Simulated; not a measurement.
All-electron atom: Yb IV in [Xe] 4f13. Calculated with a radial shooting solver on a logarithmic mesh with Libxc functionals: scalar-relativistic Kohn-Sham, exchange-only LDA, spin-polarised, spherical densities, finite nucleus; open shells are filled with parallel spins first (spin-orbit coupling, left out, can overturn this in heavy ions); Fermi nuclear charge, rms radius 5.3108 fm.

Local quantities along the radius. ELF = 1/(1 + alpha^2) is the electron localisation function; alpha = (tau - tau_W)/tau_unif compares the Pauli kinetic energy density with that of the uniform gas (summed over spins); s = |grad rho|/(2 (3 pi^2)^(1/3) rho^(4/3)) is the reduced gradient; 4 pi r^2 rho is in e/bohr; r v_xc is r times the local exchange-correlation potential of spin up (hartree bohr). tau is taken from the large components.

| r (bohr) | ELF | alpha | s | 4 pi r^2 rho | r v_xc |
|---|---|---|---|---|---|
| 0.001241 | 0.999 | 0.02448 | 0.7800 | 8.418 | -0.09258 |
| 0.001641 | 0.999 | 0.02625 | 0.6945 | 12.88 | -0.1171 |
| 0.002172 | 0.999 | 0.02916 | 0.6339 | 19.35 | -0.1472 |
| 0.002874 | 0.999 | 0.03384 | 0.5942 | 28.36 | -0.1836 |
| 0.003772 | 0.998 | 0.04121 | 0.5735 | 39.89 | -0.2253 |
| 0.004991 | 0.997 | 0.05398 | 0.5695 | 54.39 | -0.2742 |
| 0.006604 | 0.994 | 0.07697 | 0.5832 | 70.24 | -0.3279 |
| 0.008737 | 0.985 | 0.1218 | 0.6152 | 84.59 | -0.3830 |
| 0.01147 | 0.956 | 0.2138 | 0.6625 | 93.33 | -0.4333 |
| 0.01517 | 0.846 | 0.4270 | 0.7136 | 93.98 | -0.4768 |
| 0.02008 | 0.567 | 0.8746 | 0.7109 | 87.86 | -0.5118 |
| 0.02635 | 0.345 | 1.378 | 0.5628 | 83.99 | -0.5520 |
| 0.03487 | 0.396 | 1.234 | 0.3385 | 93.21 | -0.6274 |
| 0.04614 | 0.639 | 0.7514 | 0.2865 | 114.7 | -0.7381 |
| 0.06104 | 0.742 | 0.5894 | 0.3836 | 126.9 | -0.8382 |
| 0.08013 | 0.583 | 0.8459 | 0.4852 | 113.8 | -0.8849 |
| 0.106 | 0.345 | 1.379 | 0.3747 | 96.91 | -0.9209 |
| 0.1403 | 0.526 | 0.9493 | 0.2133 | 106.9 | -1.045 |
| 0.1856 | 0.731 | 0.6072 | 0.3488 | 111.5 | -1.164 |
| 0.2436 | 0.512 | 0.9765 | 0.5494 | 77.71 | -1.132 |
| 0.3223 | 0.263 | 1.673 | 0.2910 | 54.49 | -1.108 |
| 0.4265 | 0.636 | 0.7561 | 0.1980 | 64.32 | -1.287 |
| 0.5643 | 0.683 | 0.6810 | 0.4182 | 55.39 | -1.345 |
| 0.7407 | 0.436 | 1.138 | 0.5835 | 31.10 | -1.218 |
| 0.9801 | 0.367 | 1.313 | 0.5281 | 17.45 | -1.103 |
| 1.297 | 0.566 | 0.8752 | 0.6255 | 10.97 | -1.033 |
| 1.702 | 0.550 | 0.9042 | 1.048 | 5.090 | -0.8730 |
| 2.252 | 0.238 | 1.788 | 2.098 | 1.315 | -0.6089 |
| 2.98 | 0.022 | 6.736 | 5.135 | 0.1667 | -0.3351 |
| 3.943 | 0.000 | 52.74 | 16.22 | 0.008938 | -0.1383 |

On this mesh the ELF has minima near r = 0.030, 0.11, 0.32, 0.86 bohr, which separate the shells, and maxima near 0.061 (0.74), 0.19 (0.73), 0.49 (0.71), 1.5 (0.60).

Time and hardware: the run behind this took 0.32 s of wall time on one thread of Arm Neoverse N1. The host was shared with other jobs.
